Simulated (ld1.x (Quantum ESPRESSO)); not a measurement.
# LDA (PZ) PAW dataset for bismuth, scalar-relativistic all-electron reference.

```json
{
 "Element": "bismuth (Bi)",
 "Generator": "ld1.x (Quantum ESPRESSO) 7.5",
 "Type": "PAW",
 "Functional": "LDA (PZ)",
 "Relativity": "scalar-relativistic",
 "Frozen core": "[Kr] 4d10 4f14",
 "Valence charge": "23",
 "Reference configuration": "5s2 5p6 5d10 6s2 6p3",
 "Partial waves": "5s (bound): rcut 1.05, rcutus 1.10 bohr; 6s (bound): rcut 1.05, rcutus 1.10 bohr; 5p (bound): rcut 1.35, rcutus 1.45 bohr; 6p (bound): rcut 1.35, rcutus 1.45 bohr; 5d (bound): rcut 1.85, rcutus 2.15 bohr; 5d channel at 0.2 Ry: rcut 1.85, rcutus 2.15 bohr",
 "Local potential": "all-electron potential smoothed inside 1.90 bohr (lloc = -1)",
 "Core correction": "Bessel-smoothed model core, default radius (core density twice the valence density)",
 "Augmentation charge": "BESSEL, radius 0.90 bohr"
}
```

Question: Is the overlap operator S = 1 + Σ q|β⟩⟨β| positive definite (Bessel basis up to 400 Ry)?

Answer: No: its lowest eigenvalue is -0.247, in the s channel, so the generalised eigenproblem breaks down once the basis is large enough.

Its largest configuration-test error is -87 meV (5s2 5p6 5d10 6s2 6p0). Test run stopped at test 4 of 9 (negative rho).

The ghost test of this file was not conclusive. Its overlap operator is not positive definite in a basis up to 400 Ry (lowest eigenvalue s -0.25), so the file is unfit for use: the generalised eigenproblem breaks down once the basis is large enough, and its test numbers describe a broken file.

Timing: the run behind this took 2 s of wall time on one thread (processor not recorded).
